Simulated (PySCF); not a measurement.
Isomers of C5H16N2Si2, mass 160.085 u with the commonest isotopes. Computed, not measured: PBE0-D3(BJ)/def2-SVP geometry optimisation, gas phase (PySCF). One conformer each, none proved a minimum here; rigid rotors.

**Question.** Order these by rotational constant B, largest first.
A. `[CH3:1][CH2:2][C:3]([CH3:4])([CH3:5])[N:6]1[SiH2:7][NH:8][SiH2:9]1` with C1–C2–C3–C4 -179°, C2–C3–N6–Si7 49°
B. `[CH3:1][C@@H:2]1[CH2:3][SiH2:4][NH:5][Si@H:6]1[N:7]([CH3:8])[CH3:9]` with N5–Si6–N7–C8 49°, C1–C2–C3–Si4 -165°, C2–C3–Si4–N5 29°, C3–Si4–N5–Si6 -9°, Si4–N5–Si6–N7 -132°
C. `[CH3:1][CH2:2][CH2:3][Si@H:4]1[NH:5][Si@@H:6]([CH2:7][CH3:8])[NH:9]1` with C1–C2–C3–Si4 179°, C2–C3–Si4–N5 65°, N5–Si6–C7–C8 166°

**Answer.** A (905.1 MHz), B (844.3 MHz), C (509.5 MHz).

**Question.** Order these by out-of-plane moment Σ m c² = (Ia + Ib − Ic)/2, smallest first.
A. `[CH3:1][CH2:2][CH2:3][Si@H:4]1[NH:5][Si@@H:6]([CH2:7][CH3:8])[NH:9]1` with C1–C2–C3–Si4 179°, C2–C3–Si4–N5 65°, N5–Si6–C7–C8 166°
B. `[CH3:1][C@@H:2]1[CH2:3][SiH2:4][NH:5][Si@H:6]1[N:7]([CH3:8])[CH3:9]` with N5–Si6–N7–C8 49°, C1–C2–C3–Si4 -165°, C2–C3–Si4–N5 29°, C3–Si4–N5–Si6 -9°, Si4–N5–Si6–N7 -132°
C. `[CH3:1][CH2:2][C:3]([CH3:4])([CH3:5])[N:6]1[SiH2:7][NH:8][SiH2:9]1` with C1–C2–C3–C4 -179°, C2–C3–N6–Si7 49°

**Answer.** B (66.02 u·Å²), A (78.07 u·Å²), C (120.26 u·Å²).

**Question.** Order these by dipole moment, largest first.
A. `[CH3:1][C@@H:2]1[CH2:3][SiH2:4][NH:5][Si@H:6]1[N:7]([CH3:8])[CH3:9]` with N5–Si6–N7–C8 49°, C1–C2–C3–Si4 -165°, C2–C3–Si4–N5 29°, C3–Si4–N5–Si6 -9°, Si4–N5–Si6–N7 -132°
B. `[CH3:1][CH2:2][C:3]([CH3:4])([CH3:5])[N:6]1[SiH2:7][NH:8][SiH2:9]1` with C1–C2–C3–C4 -179°, C2–C3–N6–Si7 49°
C. `[CH3:1][CH2:2][CH2:3][Si@H:4]1[NH:5][Si@@H:6]([CH2:7][CH3:8])[NH:9]1` with C1–C2–C3–Si4 179°, C2–C3–Si4–N5 65°, N5–Si6–C7–C8 166°

**Answer.** A (0.94 D), C (0.82 D), B (0.13 D).

```
                      SMILES  point group  Ia (u·Å²)  Ib (u·Å²)  Ic (u·Å²)      κ  μa (D)  μb (D)  μc (D)
C[C@@H]1C[SiH2]N[Si@H]1N(C)C           C1     300.90     598.58     767.43  -0.64    0.89    0.15    0.28
    CCC[Si@H]1N[Si@@H](CC)N1           C1     215.02     991.84    1050.72  -0.97    0.17    0.80    0.03
   CCC(C)(C)N1[SiH2]N[SiH2]1           C1     306.67     558.37     624.51  -0.77    0.03    0.01    0.13
```

Run times: 3 timed runs behind this (PBE0-D3(BJ)/def2-SVP geometry optimisation; inputs of 25 atoms) needed 4.5 to 17 min of wall time each, on one thread of various AMD EPYC and Arm Neoverse processors. The hosts were shared with other jobs.
